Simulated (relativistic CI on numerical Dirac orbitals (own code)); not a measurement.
# Sensitivity of the levels of Ac⁵²⁺ to α and to the nuclear radius

Calculated at this level of theory: Dirac-Coulomb-Breit CI, orbitals from a KLI potential per configuration, derivatives by finite differences, unscaled Slater integrals, QED left out (own radial code, finite nucleus).

Configurations in the expansion (outside the closed core [Ar] 3d10): 4s2 4p6 4d, 4s2 4p6 4f, 4s2 4p5 4d2, 4s2 4p5 4d 4f, 4s 4p6 4d2, 4s 4p6 4d 4f. Double excitations out of closed p, d and f shells are left out; levels of such configurations are missing from the list, as are those of other unlisted configurations, and high levels can miss mixing partners.

With x = (α/α₀)² − 1 an excitation energy changes as ω = ω₀ + qx; K = 2q/ω₀ is the relative enhancement. Terms are leading LS components, so labels can repeat. The field-shift factor is F = δν/δ⟨r²⟩ for the transition from the lowest level.

Lowest level 4s2 4p6 4d 2D_3/2.

```
               Level  ω₀ (cm⁻¹)  q (cm⁻¹)  F (GHz/fm²)
   4s2 4p6 4d 2D_5/2     411831    424400         25.9
 4s2 4p5 4d2 4D°_3/2    1685028    109700         38.3
 4s2 4p5 4d2 4D°_1/2    1699002    129500         40.7
 4s2 4p5 4d2 4F°_5/2    1723898    115100         37.8
 4s2 4p5 4d2 2G°_7/2    1737558    107500         34.9
 4s2 4p5 4d2 2P°_3/2    1828240    122900         39.2
 4s2 4p5 4d2 4D°_5/2    2064874    529300         62.4
 4s2 4p5 4d2 4G°_9/2    2096628    529500         58.8
 4s2 4p5 4d2 4F°_7/2    2105232    535200         61.7
 4s2 4p5 4d2 4D°_3/2    2128091    538100         64.5
 4s2 4p5 4d2 4P°_5/2    2132760    535500         63.5
4s2 4p5 4d2 2H°_11/2    2144693    531700         58.9
 4s2 4p5 4d2 2G°_7/2    2152242    529400         63.4
 4s2 4p5 4d2 2S°_1/2    2175991    533200         64.2
 4s2 4p5 4d2 2F°_7/2    2202867    534700           66
 4s2 4p5 4d2 4D°_5/2    2207398    532000         64.7
 4s2 4p5 4d2 4S°_3/2    2222109    536200         66.2
 4s2 4p5 4d2 2G°_9/2    2231004    533600         65.2
 4s2 4p5 4d2 2F°_5/2    2275272    501700         73.2
 4s2 4p5 4d2 2D°_3/2    2358564    575100         43.1
 4s2 4p5 4d2 2P°_1/2    2428699    549500         52.8
  4s2 4p6 4f 2F°_7/2    2501636    783200         88.9
4s2 4p5 4d2 4G°_11/2    2506764    946800         83.5
```

At this charge energies of transitions that change n are usually good to better than 1 %, and those within a shell (Δn = 0) to a few per cent.

Task: Which transition from the lowest level has the largest |K|?

Result: 4s2 4p6 4d 2D_5/2 at 411831 cm⁻¹, K = 2.06.
